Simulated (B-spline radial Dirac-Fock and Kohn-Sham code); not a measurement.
Kohn-Sham estimates against Dirac-Fock for the levels of Lr⁸⁹⁺

System: the Lr⁸⁹⁺ ion, configuration [Ne] 3s2 3p2.

The density-functional columns are spherical, spin-unpolarised Dirac-Kohn-Sham results without Breit or QED terms: −ε is minus the orbital energy of the initial state and ΔSCF the difference of two total energies. The reference in the last column comes from Dirac-Fock ΔSCF + Breit + QED. All numbers are from a radial B-spline solver, in eV; a selection of levels is shown. The Kohn-Sham columns are given as differences from the reference. For the 1s level of heavy atoms much of the gap between ΔSCF and the reference is the Breit and QED part, -1087.7 eV here; for other levels the error of the functional can be larger.

```
level  LDA −ε − DF  LDA ΔSCF − DF  Dirac-Fock
   1s        +90.3        +1107.3    162448.4
   2s       -213.0          +37.2     39099.5
2p1/2        -93.6         +224.3     38218.9
2p3/2       -167.5          +73.4     31314.0
   3s        -54.4          +45.2     15661.9
   3p        -64.5          +33.2     14108.9
```

Values without a named source are computed, but for edge energies of neutral atoms, which are taken from tables.
